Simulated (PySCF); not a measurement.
Intended: C5H5, doublet (typed; the unrestricted solution is spin-contaminated), at a GFN2-xTB geometry, MP2/STO-3G (PySCF).

PySCF was given this input:
```python
from pyscf import gto, scf, mp

mol = gto.M(
    atom='''
C 
C  1 1.323795
C  2 1.512175 1 106.972987
C  3 1.499696 2 102.805203 1 -0.000000
C  4 1.341620 3 109.988678 2 0.000000
H  2 1.071758 1 129.726553 5 180.000000
H  3 1.091645 4 111.892636 5 -119.378322
H  3 1.091645 7 107.910526 4 123.517339
H  4 1.075273 5 127.195217 1 -180.000000
H  5 1.073887 4 127.796660 9 0.000000
''',
    basis='sto-3g',
    spin=1,
    verbose=4,
)

mf = scf.UHF(mol)
mf.max_cycles = 200
mf.conv_tol = 1e-2
mf.kernel()

pt = mp.MP2(mf)
pt.kernel()
print('E(MP2) = %.10f' % pt.e_tot)
```

It wrote (shortened):

```
PySCF version 2.14.0

[INPUT] verbose = 4
[INPUT] num. atoms = 10
[INPUT] num. electrons = 35
[INPUT] charge = 0
[INPUT] spin (= nelec alpha-beta = 2S) = 1
[INPUT] symmetry False subgroup None
[INPUT] Mole.unit = angstrom
[INPUT] Symbol           X                Y                Z      unit          X                Y                Z       unit  Magmom
[INPUT]  1 C      0.000000000000   0.000000000000   0.000000000000 AA    0.000000000000   0.000000000000   0.000000000000 Bohr   0.0
[INPUT]  2 C      1.323795000000   0.000000000000   0.000000000000 AA    2.501609995069   0.000000000000   0.000000000000 Bohr   0.0
[INPUT]  3 C      1.765230346729   0.000000000000   1.446308426748 AA    3.335801902089   0.000000000000   2.733126818205 Bohr   0.0
[INPUT]  4 C      0.463562354764   0.000000000000   2.191122854044 AA    0.876005892162   0.000000000000   4.140622099419 Bohr   0.0
[INPUT]  5 C     -0.560660750301   0.000000000000   1.324571496390 AA   -1.059495266862   0.000000000000   2.503077360583 Bohr   0.0
[INPUT]  6 H      2.008781600105  -0.000000000000  -0.824292768523 AA    3.796047068265  -0.000000000000  -1.557687578969 Bohr   0.0
[INPUT]  7 H      2.365310982377  -0.882658078891   1.675451946217 AA    4.469789956119  -1.667982030738   3.166145313219 Bohr   0.0
[INPUT]  8 H      2.365310982537   0.882658081171   1.675451937014 AA    4.469789956422   1.667982035047   3.166145295828 Bohr   0.0
[INPUT]  9 H      0.406576348758  -0.000000000000   3.264884754863 AA    0.768317947879  -0.000000000000   6.169738014958 Bohr   0.0
[INPUT] 10 H     -1.611196696074  -0.000000000000   1.547298942851 AA   -3.044720488384  -0.000000000000   2.923971234818 Bohr   0.0

nuclear repulsion = 149.336243753926
number of shells = 20
number of NR pGTOs = 90
number of NR cGTOs = 30
basis = sto-3g
ecp = {}

******** <class 'pyscf.scf.uhf.UHF'> ********
method = UHF
initial guess = minao
damping factor = 0
level_shift factor = 0
DIIS = <class 'pyscf.scf.diis.CDIIS'>
diis_start_cycle = 1
diis_space = 8
diis_damp = 0
SCF conv_tol = 0.01
SCF conv_tol_grad = None
SCF max_cycles = 50
direct_scf = True
direct_scf_tol = 1e-13
number electrons alpha = 18  beta = 17
<class 'pyscf.scf.uhf.UHF'> does not have attributes  max_cycles
Set gradient conv threshold to 0.1
init E= -191.271100243457

cycle= 1 E= -189.733012785438  delta_E= 1.54  |g|= 0.218  |ddm|= 3.03
cycle= 2 E= -189.785105108371  delta_E= -0.0521  |g|= 0.0823  |ddm|= 0.426
cycle= 3 E= -189.793128135392  delta_E= -0.00802  |g|= 0.0387  |ddm|= 0.181
Extra cycle  E= -189.79511658629  delta_E= -0.00199  |g|= 0.0266  |ddm|= 0.0729
converged SCF energy = -189.79511658629  <S^2> = 0.76072729  2S+1 = 2.0106987

******** <class 'pyscf.mp.ump2.UMP2'> ********
nocc = (np.int64(18), np.int64(17)), nmo = (30, 30)
E(UMP2) = -190.066760002017  E_corr = -0.271643415727205
E(SCS-UMP2) = -190.07977429317  E_corr = -0.284657706880469
E_corr(same-spin) = -0.0476704522986666
E_corr(oppo-spin) = -0.223972963428539
E(MP2) = -190.0667600020
```

### Question
Diagnose this run.

### Answer
mf.max_cycles is no attribute (max_cycle is), and conv_tol is loose. The run ends without an error, but with the wrong result: -190.06676 Eh against -190.04799 Eh for the correct input (-11.78 kcal/mol). Signs: <S^2> 0.76 in place of 1.02; MP2 correlation energy -0.2716 Eh in place of -0.2524 Eh. Mend: drop both lines.
```diff
 mf = scf.UHF(mol)
-mf.max_cycles = 200
-mf.conv_tol = 1e-2
 mf.kernel()
```
